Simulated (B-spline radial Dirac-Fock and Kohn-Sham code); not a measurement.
## Binding energies of Mt⁷⁰⁺

System: meitnerium as Mt⁷⁰⁺, [Kr] 4d3 (predicted ground configuration); nuclear rms radius 6.0196 fm (A = 277).

Input file task.json (cfg lists n, l and occupation; rrms is the nuclear radius in fm):

```json
{"items": [{
  "Z": 109,
  "q": 70,
  "cfg": [[1, 0, 2], [2, 0, 2], [2, 1, 6], [3, 0, 2], [3, 1, 6], [3, 2, 10], [4, 0, 2], [4, 1, 6], [4, 2, 3]],
  "A": 277,
  "rrms": 6.0196,
  "do": ["binding"]
}]}
```

Command: `python xray_run.py task.json out`

Level of theory: ΔSCF Dirac-Fock with Breit, self-energy and vacuum polarisation, finite nucleus, configuration average; a radial atomic solver. The model has no electron correlation. Energies are counted from the vacuum level.

All terms are in eV, carry their sign (relaxation lowers the binding energy) and add up to the binding energy; ⟨r⟩ is the mean radius of the orbital in the initial state.

```csv
subshell,−ε (Koopmans),relaxation,Gaunt,retardation,self-energy,vacuum polarisation,binding energy,⟨r⟩ (bohr)
K,183317.3,-80.27,-989.08,96.60,-714.64,237.35,181867.2,0.010
L1,40555.5,-31.19,-136.99,11.86,-134.08,44.63,40309.8,0.042
L2,39513.8,-38.34,-222.56,16.55,-26.78,10.06,39252.8,0.033
L3,30196.6,-28.15,-125.24,32.65,-12.24,-1.15,30062.4,0.046
M1,14011.2,-7.94,-32.21,3.21,-31.95,11.02,13953.3,0.111
M2,13535.5,-9.34,-49.72,3.10,-7.34,2.79,13475.0,0.103
M3,11212.9,-6.50,-28.02,7.58,-3.82,-0.37,11181.7,0.124
M4,10504.4,-8.87,-21.46,2.17,1.50,-0.42,10477.3,0.106
M5,10091.7,-7.87,-15.60,2.40,0.55,-0.38,10070.8,0.112
N1,6594.2,-1.22,-11.06,1.26,-10.62,3.68,6576.2,0.224
N2,6363.6,-1.43,-16.34,1.14,-2.41,0.96,6345.5,0.219
N3,5575.5,-0.99,-9.34,2.78,-1.33,-0.13,?,0.250
"N4,5",5179.7,-1.09,-5.75,1.03,0.26,-0.13,5174.0,0.245
```

Task: Which binding energy belongs in the row of N3?

Result: 5566.5 eV, the sum of the terms in that row (to rounding).

For the deepest level, K (1s), the Breit terms make up -0.491 % of the binding energy, QED -0.262 % and orbital relaxation -0.044 %.

Spin-orbit splittings: 2p 9190.3 eV, 3p 2293.2 eV, 3d 406.5 eV, 4p 778.9 eV.

Going to the tabulated ground configuration of the next ion removes an electron from N4,5 (4d), computed at 5174.0 eV. NIST lists 5250 ± 60 eV as the ionisation energy of this species (theoretical), +75.95 eV from the computed value. Where a p, d or f shell is open in either ion the computed value averages over both j values and all terms, while the table refers to the lowest levels; that difference holds spin-orbit splitting (largest in heavy or highly charged ions), term energies where several electrons share open shells, and correlation, and it can reach 10 % or more.
